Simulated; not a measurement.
Reactions of C₇H₁₇N (`CCCCNC(C)C`).

Gas-phase electronic energies from the program, PBE0-D4/def2-TZVP geometries. CBS: MP2 limit from def2 TZ/QZ plus the TZ coupled-cluster correction, frozen cores. Functionals use def2-TZVPP. Elements past krypton have def2 core potentials. For Br, Ga, Sn outer-core shells are correlated without core-valence functions, which leaves a few kJ/mol of doubt a bond. Scalar relativity is left out up to krypton. One conformer a species, not always the lowest.

```json
{"reaction": "`CCCCNC(C)C` + `[OH][GaH][SH]` → `C[CH](C)[Ga]([OH])[SH]` + `CCCCN`", "PBE-D4 (kJ/mol)": "-38", "PBE0-D4 (kJ/mol)": "-36", "HF/CBS(def2) (kJ/mol)": "-27", "CCSD(T)/CBS(def2) (kJ/mol)": "-44"}
{"reaction": "`CCCCNC(C)C` + HBr → `CCCBr` + `CNC(C)C`", "PBE-D4 (kJ/mol)": "5", "PBE0-D4 (kJ/mol)": "8", "HF/CBS(def2) (kJ/mol)": "-1", "CCSD(T)/CBS(def2) (kJ/mol)": "6"}
{"reaction": "`CCCCNC(C)C` + `CCCCS` → `CCCCSCCCC` + `CC(C)N`", "PBE-D4 (kJ/mol)": "-28", "PBE0-D4 (kJ/mol)": "-28", "HF/CBS(def2) (kJ/mol)": "-22", "CCSD(T)/CBS(def2) (kJ/mol)": "-31"}
{"reaction": "`CCCCNC(C)C` + `C=CC(=O)O` → `C=CC(=O)OCCCC` + `CC(C)N`", "PBE-D4 (kJ/mol)": "1", "PBE0-D4 (kJ/mol)": "1", "HF/CBS(def2) (kJ/mol)": "-9", "CCSD(T)/CBS(def2) (kJ/mol)": "-3"}
{"reaction": "`CCCCNC(C)C` + `[OH][Sn][OH]` → `CC(C)[O][Sn][OH]` + `CCCCN`", "PBE-D4 (kJ/mol)": "18", "PBE0-D4 (kJ/mol)": "19", "HF/CBS(def2) (kJ/mol)": "12", "CCSD(T)/CBS(def2) (kJ/mol)": "20"}
```

Largest T1 diagnostic: 0.018, for `[OH][Sn][OH]`.

Wall times of runs on species here (2 to 27 atoms): PBE-D4/def2-TZVPP single point (14 runs), 0.55 to 31 s each on 2 to 5 threads, plus one NVIDIA H100 GPU for 5 of the runs; PBE0-D4/def2-TZVP vibrational analysis (7 runs), 3.5 s to 4.7 min each on 2 to 4 threads. They ran on various AMD EPYC, Arm Neoverse and Intel Xeon processors (where recorded). Some hosts and some GPUs were shared, so the times are rough. The program was a development build.
